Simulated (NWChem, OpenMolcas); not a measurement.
**How basis sets differ on CHF2I (SMILES FC(F)I)**

CHF2I: 5 atoms, total charge 0, spin state singlet. SMILES: `FC(F)I`. The coordinates come from a PBE0-D4/def2-TZVP relaxation.

```xyz
5

F     0.2110   -0.5373    1.2598
C     0.1927   -0.0220    0.0295
F     0.6261   -0.9500   -0.8252
I    -1.8103    0.5746   -0.4874
H     0.8305    0.8610   -0.0183
```

Quantity: the dipole moment, in D. The values are calculated.

| level | kind | program | value (D) | CPU time |
| --- | --- | --- | --- | --- |
| HF/STO-3G | Hartree–Fock | NWChem | 1.44 | 4.7 s |
| HF/3-21G | Hartree–Fock | NWChem | 1.87 | 4.5 s |
| HF/def2-SVP (core potential) | Hartree–Fock | OpenMolcas | 1.64 | – |
| HF/def2-TZVP (core potential) | Hartree–Fock | OpenMolcas | 1.50 | – |

All-electron rows without a relativistic Hamiltonian named are non-relativistic, while core potentials hold scalar relativity, so basis and relativity change together. The values span 1.44 to 1.87 D. Sets without polarisation functions give poor dipoles. Times are those of the runs behind each value, whatever else they computed, on shared processors of several kinds: orders of magnitude only.

Hardware for the timed runs behind this: one thread of AMD EPYC 9R45 (Zen 5) or Arm Neoverse V2. The hosts were shared with other jobs.
